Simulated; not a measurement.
A set of 12 reactions (ligand exchange), with CCSD(T)/CBS values in kJ/mol:

| reaction | ΔE |
| --- | --- |
| `B/C=N/C` + `CC(N)=O` → `BNC(C)=O` + `C=NC` | -112.9 |
| `BC(C)Br` + `C[SiH2]O` → `BO[SiH2]C` + `CCBr` | -116.2 |
| `C[O][GeH]([F])[SeH]` + HCl → `C[O][GeH]([Cl])[SeH]` + H–F | -14.8 |
| `[BH2][GaH][SiH3]` + `BS` → `B[S][GaH][SiH3]` + BH₃ | -98.1 |
| `C[N]([GeH3])BF` + `O[SiH](F)S` → `O[SiH](F)[S][GeH3]` + `CNBF` | -47.8 |
| `SC[NH][GeH3]` + `SS` → `S[S][GeH3]` + `NCS` | -34.4 |
| `C[Se]B(F)F` + `[AsH3]` → `C[Se][AsH2]` + `FBF` | 19.8 |
| `CC(C)(C)O[Si]OC(C)(C)C` + HCl → `CC(C)(C)O[Si]Cl` + `CC(C)(C)O` | -0.8 |
| `CC(C)[SiH3]` + `N=C(N)[SeH]` → `N=C(N)[Se][SiH3]` + `CCC` | -76.3 |
| `[NH2][Zn][Br]` + HCl → `[Cl][Zn][Br]` + NH₃ | -117.9 |
| `S[SiH]1C=C1` + `O[SiH2]O` → `O[SiH2]O[SiH]1C=C1` + H₂S | -51.3 |
| `[Cl][SnH]([Cl])[SeH]` + HCl → `[Cl][SnH]([Cl])[Cl]` + H₂Se | -2.9 |

Program: an electronic-structure code. Geometries: PBE0-D4/def2-TZVP. ΔE: electronic, gas phase. CCSD(T)/CBS is the MP2 limit (def2-TZVPP, def2-QZVPP) plus CCSD(T) − MP2 in def2-TZVPP, frozen cores. This one scheme is used for every species. DFT in def2-TZVPP. B3LYP here is the variant with VWN-RPA as its local correlation; programs differ in this. Elements past krypton have def2 core potentials. For As, Br, Ga, Ge, Se, Sn outer-core shells are correlated without core-valence functions, which leaves a few kJ/mol of doubt a bond. Scalar relativity is left out up to krypton. Each species was taken in one conformer, which may not be the lowest. Close contacts that the SMILES don't draw, and that count in the energies: Br···B 2.28 Å in `BC(C)Br`.

Task: Give the mean, mean absolute and largest difference (level minus CCSD(T)/CBS, kJ/mol) for: r2SCAN-D4, PBE0-D4, B2PLYP, PBE, r2SCAN, PBE0, B3LYP, HF/def2-TZVPP, CCSD/def2-TZVPP, CCSD(T)/def2-TZVPP, MP2/def2-QZVPP, HF/CBS(def2), MP2/CBS(def2), CCSD/CBS(def2). (Estimate.)

Result: the program gave:
```json
{"level": "r2SCAN-D4", "mean": "1.6", "mean absolute": "4.4", "largest": "7.3"}
{"level": "PBE0-D4", "mean": "0.3", "mean absolute": "4.5", "largest": "-9.9"}
{"level": "B2PLYP", "mean": "-0.7", "mean absolute": "3.5", "largest": "8.8"}
{"level": "PBE", "mean": "3.2", "mean absolute": "8.8", "largest": "19.6"}
{"level": "r2SCAN", "mean": "1.4", "mean absolute": "5.1", "largest": "8.7"}
{"level": "PBE0", "mean": "0.2", "mean absolute": "6.0", "largest": "-15.0"}
{"level": "B3LYP", "mean": "-1.0", "mean absolute": "6.1", "largest": "-13.2"}
{"level": "HF/def2-TZVPP", "mean": "-9.4", "mean absolute": "12.0", "largest": "-35.8"}
{"level": "CCSD/def2-TZVPP", "mean": "0.9", "mean absolute": "4.2", "largest": "-7.3"}
{"level": "CCSD(T)/def2-TZVPP", "mean": "1.9", "mean absolute": "3.5", "largest": "8.3"}
{"level": "MP2/def2-QZVPP", "mean": "-0.7", "mean absolute": "2.7", "largest": "-11.1"}
{"level": "HF/CBS(def2)", "mean": "-9.7", "mean absolute": "12.5", "largest": "-37.0"}
{"level": "MP2/CBS(def2)", "mean": "-1.5", "mean absolute": "3.7", "largest": "-11.4"}
{"level": "CCSD/CBS(def2)", "mean": "-1.1", "mean absolute": "1.7", "largest": "-5.5"}
```

The largest T1 diagnostic in the set is 0.015, for `BS` (customary mark 0.02).

CCSD(T)/CBS is a level of theory with its own doubt, and the functionals carry their triple-zeta basis error, so these figures describe this set and don't rank the functionals.

Wall-clock times of runs on species here (2 to 29 atoms): PBE0-D4/def2-TZVPP single point (45 runs), 0.15 to 14 s each on 2 to 4 threads, plus one NVIDIA H100 GPU for 2 of the runs; r2SCAN-D4/def2-TZVPP single point (45 runs), 0.45 to 17 s each on 2 to 4 threads, plus one NVIDIA H100 GPU for 2 of the runs; CCSD(T)/def2-QZVPP single point (12 runs), 0.75 s to 2.5 min each on 2 threads, plus one NVIDIA H100 GPU for 2 of the runs; PBE0-D4/def2-TZVP relaxation (45 runs), 0.6 s to 3.5 min each on 2 to 4 threads, plus one NVIDIA H100 GPU for 5 of the runs; CCSD(T)/def2-TZVPP single point (43 runs), 0.25 s to 17 min each on 2 to 4 threads, plus one NVIDIA H100 GPU for 6 of the runs; PBE0-D4/def2-TZVP vibrational analysis (36 runs), 1.2 s to 3.4 min each on 2 to 4 threads, plus one NVIDIA H100 GPU for 2 of the runs. They ran on various AMD EPYC, Arm Neoverse and Intel Xeon processors (where recorded). Some hosts and some GPUs were shared with other jobs. The program was a development build.
